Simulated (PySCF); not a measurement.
## Polarisability and C₆ of At⁺ (astatine, charge +1)

[Xe] 4f14 5d10 6s2 6p4, high-spin 3P determinant. Computed with PySCF 2.14 in aug-cc-pVQZ-PP with ECP60MDF (7s7p5d3f2g, 92 functions), with scalar relativity through the core potential. Coupled (time-dependent) response in atomic units; α is the mean over directions.

```tsv
method	mean α (bohr³)	α xx, yy, zz	C₆ (like pair)	S(−4)
UHF	23.64	22.79, 25.34, 22.79	233.7	96.80
PBE	24.63	23.56, 26.76, 23.56	244.5	111.8
PBE0	24.06	23.08, 26.04, 23.08	238.2	103.7
```

S(−4) is the Cauchy moment in α(ω) = α(0) + S(−4) ω² + …

Spin-orbit coupling is absent.

α(iu) at UHF:

```
u (hartree)  α(iu) (bohr³)
          0          23.64
     0.0500          23.40
      0.100          22.72
      0.200          20.41
      0.300          17.60
      0.500          12.57
      0.750          8.460
       1.00          6.060
       1.50          3.634
       2.00          2.486
       3.00          1.416
       5.00         0.6439
```

A single London oscillator, α(iu) = α/(1 + u²/ω²), gives C₆ = (3/4) ω α². Matching the computed C₆ needs ω = 4 × 233.7 / (3 × 23.64²) = 0.558 hartree.

For an ion, C₆ is the dispersion term alone; charge-induced terms of lower order in 1/R come first.

The components differ because the open shell of this determinant is not spherical; for a pure term their mean is the scalar polarisability.

Energies and moments cover only the electrons outside the core potential. Spin-orbit coupling is strong in this species (close to jj coupling), so the high-spin LS determinant is a model state, not a physical level.
